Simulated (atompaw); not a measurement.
## Building the PAW (atompaw) potential for Ho (PBE, scalar-relativistic).

- Element: holmium
- Generator: atompaw 4.2.0.5
- Type: PAW
- Functional: PBE
- Relativity: scalar-relativistic
- Frozen core: [Kr] 4d10 4f10
- Valence charge: 11
- Reference configuration: 5s2 5p6 5d1 6s2 6p0
- Partial waves: 5s (bound): rc 1.85 bohr; 6s (bound): rc 2.35 bohr; 5p (bound): rc 2.00 bohr; 6p (bound, empty): rc 3.00 bohr; 5d (bound): rc 3.00 bohr; 5d channel at 1.8 Ry: rc 3.00 bohr
- Local potential: troulliermartins scheme with l = 3 at 0.5 Ry, radius 2.70 bohr
- Core correction: smooth core density matched at 1.65 bohr
- Augmentation charge: sinc compensation charge, radius 2.80 bohr; PAW radius 3.00 bohr; waves and projectors: custom rrkj vanderbiltortho

All-electron outer shells of the reference configuration (PBE, scalar-relativistic, ld1.x):

| shell | level (eV) | outermost node (bohr) | outermost maximum (bohr) |
| --- | --- | --- | --- |
| 4d | -166.33 | 0.25 | 0.52 |
| 5s | -54.41 | 0.61 | 1.13 |
| 5p | -29.13 | 0.66 | 1.28 |
| 4f | -9.36 | – | 0.52 |
| 6s | -4.34 | 1.52 | 3.26 |
| 5d | -2.20 | 0.74 | 1.91 |
| 6p | -1.33 | 1.84 | 4.46 |

Problem. Estimate the cutoffs (Ry, on a coarse ladder) from which the occupation-weighted sum of valence levels, in a spherical-Bessel basis at the reference potential, stays within 10 and 1 mRy of its value at 400 Ry.

Solution. 21 Ry and 35 Ry.

Problem. Does the potential have ghost states?

Solution. Ghost state, extra bound levels that the all-electron valence spectrum of the same l lacks: s at -2.27 eV. A true bound ghost makes a file unfit for plane-wave use.

Problem. Is the overlap operator S = 1 + Σ q|β⟩⟨β| positive definite (Bessel basis up to 400 Ry)?

Solution. Yes: its lowest eigenvalue is 0.18 (s channel).

Time and hardware: the atompaw run behind this took 6.3 s on one thread (processor not recorded).
